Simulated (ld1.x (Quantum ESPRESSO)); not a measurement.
## How hard is this Au TM potential?

```
Element                 : gold
Generator               : ld1.x (Quantum ESPRESSO) 7.5
Type                    : norm-conserving Troullier–Martins (Kleinman–Bylander form)
Functional              : PBE
Relativity              : fully relativistic
Frozen core             : [Xe] 4f14
Valence charge          : 11
Reference configuration : 5d10 6s1 6p0
Partial waves           : 6p (bound, empty): rc 3.30 bohr; 5d (bound): rc 2.30 bohr; 6s (bound): rc 2.40 bohr
Local potential         : the s channel
Core correction         : a·sin(br)/r model core inside 1.90 bohr
```

Open shells are filled in proportion to 2j + 1 (rel_dist='average').

The pseudo-atom Hamiltonian at the reference potential is diagonalised in spherical Bessel functions j_l(qr) that vanish at 20 bohr, with q² up to the cutoff. All-electron valence levels (Ry): 6p1/2 -0.0849, 6p3/2 -0.0488, 5d3/2 -0.5760, 5d5/2 -0.4639, 6s -0.4248.

Q: How do the lowest levels (Ry) of each channel move with the cutoff, and are there ghosts?

A:

```tsv
cutoff (Ry)	p1/2 #1	p1/2 #2	p3/2 #1	d3/2 #1	d3/2 #2	d5/2 #1	d5/2 #2	s #1	s #2	f #1	f #2	Σ f·Δε (mRy)
8	-0.0847	0.0523	-0.0486	0.0614	0.1268	0.0612	0.1257	-0.4191	0.0103	0.1148	0.2430	5705.5
12	-0.0848	0.0523	-0.0486	0.0197	0.0795	0.0200	0.0797	-0.4200	0.0102	0.1148	0.2430	5290.8
18	-0.0849	0.0523	-0.0487	-0.3168	0.0688	-0.2661	0.0691	-0.4237	0.0100	0.1148	0.2430	2224.5
25	-0.0849	0.0523	-0.0487	-0.5050	0.0681	-0.4135	0.0684	-0.4246	0.0099	0.1148	0.2430	586.5
40	-0.0849	0.0523	-0.0487	-0.5756	0.0679	-0.4636	0.0682	-0.4248	0.0099	0.1148	0.2430	3.1
50	-0.0849	0.0523	-0.0487	-0.5758	0.0679	-0.4638	0.0682	-0.4248	0.0099	0.1148	0.2430	1.2
60	-0.0849	0.0523	-0.0487	-0.5759	0.0679	-0.4638	0.0682	-0.4248	0.0099	0.1148	0.2430	0.7
80	-0.0849	0.0523	-0.0487	-0.5760	0.0679	-0.4639	0.0682	-0.4248	0.0099	0.1148	0.2430	0.1
400	-0.0849	0.0523	-0.0487	-0.5760	0.0679	-0.4639	0.0682	-0.4248	0.0099	0.1148	0.2430	0.0
```

Result: no extra level below or beside the all-electron valence levels (p1/2, p3/2, d3/2, d5/2, s, f tested); 10 mRy is reached at 40 Ry and 1 mRy at 60 Ry.

Its largest configuration-test error is -877 meV.

Timing: the calculation behind this took 2.8 s of wall time on one thread (processor not recorded).
